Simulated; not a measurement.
Results of a calculation; reference values are marked as such.
All-electron atom: Rg in [Rn] 5f14 6d10 7s1 (a chosen configuration; the ground configuration is not known). Level of theory: scalar-relativistic Kohn-Sham, PBE, spin-unpolarised, spherical densities, finite nucleus; Fermi nuclear charge, rms radius 6.05 fm (estimated from 0.836 A^(1/3) + 0.57 fm); hard spherical wall at 7 bohr (a radial shooting solver on a logarithmic mesh with Libxc functionals).

Unscreened Slater integrals over Kohn-Sham orbitals (hartree). Empty in this configuration: 7p.

| integral | value |
|---|---|
| F0(6d,6d) | 0.49038 |
| F2(6d,6d) | 0.25412 |
| F4(6d,6d) | 0.16786 |
| F0(6d,7s) | 0.39928 |
| G2(6d,7s) | 0.14423 |
| F0(6d,6p) | 0.57863 |
| F2(6d,6p) | 0.27351 |
| G1(6d,6p) | 0.30076 |
| G3(6d,6p) | 0.18857 |
| F0(6d,5f) | 0.62671 |
| F2(6d,5f) | 0.17642 |
| F4(6d,5f) | 0.085979 |
| G1(6d,5f) | 0.058301 |
| G3(6d,5f) | 0.052277 |
| G5(6d,5f) | 0.042152 |
| F0(6d,7p) | 0.29608 |
| F2(6d,7p) | 0.10102 |
| G1(6d,7p) | 0.058380 |
| G3(6d,7p) | 0.042462 |
| F0(7s,7s) | 0.35404 |
| F0(7s,6p) | 0.43541 |
| G1(7s,6p) | 0.046387 |
| F0(7s,5f) | 0.45507 |
| G3(7s,5f) | 0.017248 |
| F0(7s,7p) | 0.28109 |
| G1(7s,7p) | 0.14259 |
| F0(6p,6p) | 0.75037 |
| F2(6p,6p) | 0.41075 |
| F0(6p,5f) | 0.88116 |
| F2(6p,5f) | 0.35579 |
| G2(6p,5f) | 0.17143 |
| G4(6p,5f) | 0.13666 |
| F0(6p,7p) | 0.30782 |
| F2(6p,7p) | 0.061598 |
| G0(6p,7p) | 0.0086980 |
| G2(6p,7p) | 0.011922 |
| F0(5f,5f) | 1.2362 |
| F2(5f,5f) | 0.63028 |
| F4(5f,5f) | 0.42041 |
| F6(5f,5f) | 0.31254 |
| F0(5f,7p) | 0.31501 |
| F2(5f,7p) | 0.034173 |
| G2(5f,7p) | 0.0070098 |
| G4(5f,7p) | 0.0063197 |
| F0(7p,7p) | 0.24775 |
| F2(7p,7p) | 0.14033 |

The run behind this took 0.28 s (wall time) on one thread (processor not recorded).
